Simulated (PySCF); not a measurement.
**Removing the step error of a finite difference**

System: H2Si2, singlet, at a GFN2-xTB geometry. Level: PySCF with B3LYP/def2-SVPD, polarisability. Sums are taken with unrounded values, so a last digit can differ.

Second differences of the energy in a field along z gave a polarisability along z of 55.069 bohr³ at step 0.02 and 55.447 bohr³ at step 0.05 (atomic units).

Extrapolate to zero step.

The leading error of a symmetric difference goes as h², so A(h) = A0 + c h². Then c = (55.447 - (55.069))/(0.05² - 0.02²) = 180 (atomic units) and A0 = 55.069 - c × 0.02² = 54.997 bohr³. The analytic value from the same program and level is 54.998 bohr³: the smaller step missed it by 0.072, the extrapolation by 0.000.
